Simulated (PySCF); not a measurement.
Gas-phase reaction: 4 C₂HF₃ + C₂H₅F ⇌ 3 CH₂CHF + 2 C₂F₅

Energies from PySCF, thermal terms from the rigid-rotor harmonic-oscillator model, ideal gas at 1 bar. † marks an energy on the PBE0/def2-TZVP geometry and frequencies; other levels use their own. MP2 and CCSD(T) freeze the core. 6-31G* has spherical d functions here. Open shells (unrestricted): C₂F₅ (multiplicity 2); the rest are closed-shell singlets. C₂F₅: computed as isolated molecules; such fragments, hydroxides, amides, oligomers or adducts are transient or little studied in the gas. MP2 isn't extrapolated to the basis-set limit; its ΔH°(298 K) is 11.1 kJ in def2-SVP and 37.6 kJ in def2-TZVPP. CCSD(T) isn't extrapolated to the basis-set limit. The harmonic model lacks anharmonicity and excited electronic states, which grow with temperature; levels with a mode under 35 cm⁻¹ are left out. Internal rotation in C₂H₅F, C₂F₅ is treated as a harmonic vibration of one conformer, which makes the entropy rough.

```
level              ΔE electronic, kJ  ΔH°(298 K), kJ  ΔS°(298 K), J/K  ΔG°(2500 K), kJ
-----------------  -----------------  --------------  ---------------  ---------------
CCSD(T)/def2-SVP†                 20              10                7              -28
HF/6-31G*                       -105            -115                8             -152
HF/def2-TZVP†                    -78             -88                7             -126
M06-2X/def2-TZVP†                 53              43                7                5
MP2/def2-SVP†                     21              11                7              -26
PBE/def2-SVP                      58              48                9                8
PBE0/def2-QZVP†                   53              43                7                6
PBE0/def2-TZVP                    50              40                7                2
r2SCAN/def2-TZVP†                 17               7                7              -30
LDA/def2-TZVP†                    97              86                7               49
```
ΔH° is lowest at HF/6-31G* and highest at LDA/def2-TZVP†. No reference value is set beside these.
